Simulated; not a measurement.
Spin polarisation of the 2s1 shell in neutral lithium. Start: [He] 2s(up 0.5, down 0.5); electrons of 2s are moved from spin down to spin up, other shells keep equal spins. All-electron calculation, non-relativistic Kohn-Sham, PBE, spin-polarised, spherical densities, point nucleus. Program: a radial shooting solver on a logarithmic mesh with Libxc functionals. Estimate the energy gained and the exchange splitting at a moment of 0.75 Bohr magnetons.

Answer. At moment 0.75 the spin-polarisation energy is -0.157 eV and the 2s exchange splitting 0.856 eV, that is 1.141 eV per Bohr magneton; E = -I m^2/4 would give I = 1.113 eV.

Time and hardware: of two timed runs behind this, the shorter took 0.07 s of wall time and the longer 0.08 s, on one thread (processor not recorded).
